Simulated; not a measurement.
Values are calculated unless marked as measured or tabulated.
All-electron atom: Og in [Rn] 5f14 6d10 7p6 6f2 (a chosen configuration; the ground configuration is not known). Code: a radial shooting solver on a logarithmic mesh with Libxc functionals. Model: scalar-relativistic Kohn-Sham, LDA (Slater exchange, Perdew-Wang correlation), spin-polarised, spherical densities, point nucleus; open shells are filled with parallel spins first (spin-orbit coupling, left out, can overturn this in heavy ions).

Unscreened Slater integrals over Kohn-Sham orbitals (cm^-1). They are taken over the spin-up orbitals.

integral,value
"F0(6f,6f)",27003
"F2(6f,6f)",10293
"F4(6f,6f)",6117.3
"F6(6f,6f)",4311.1
"F0(6f,7p)",40830
"F2(6f,7p)",14392
"G2(6f,7p)",11377
"G4(6f,7p)",7640.6
"F0(6f,6d)",44968
"F2(6f,6d)",10172
"F4(6f,6d)",5278.4
"G1(6f,6d)",8213.2
"G3(6f,6d)",5025.7
"G5(6f,6d)",3570.7
"F0(6f,6p)",45643
"F2(6f,6p)",7631.6
"G2(6f,6p)",2926.0
"G4(6f,6p)",2036.6
"F0(7p,7p)",81487
"F2(7p,7p)",44922
"F0(7p,6d)",98152
"F2(7p,6d)",35798
"G1(7p,6d)",13667
"G3(7p,6d)",11810
"F0(7p,6p)",101350
"F2(7p,6p)",27940
"G0(7p,6p)",4329.4
"G2(7p,6p)",6158.1
"F0(6d,6d)",153950
"F2(6d,6d)",83455
"F4(6d,6d)",57007
"F0(6d,6p)",170770
"F2(6d,6p)",87692
"G1(6d,6p)",101050
"G3(6d,6p)",64441
"F0(6p,6p)",197490
"F2(6p,6p)",108490

Derived for the open shells (J is the average intra-shell exchange parameter used in DFT+U). 6f: F4/F2 = 0.594, F6/F2 = 0.419, J = (286 F2 + 195 F4 + 250 F6)/6435 = 810.3 cm^-1.

The calculation behind this needed 0.69 s on one thread of Intel Xeon Platinum 8375C. The host was shared with other jobs.
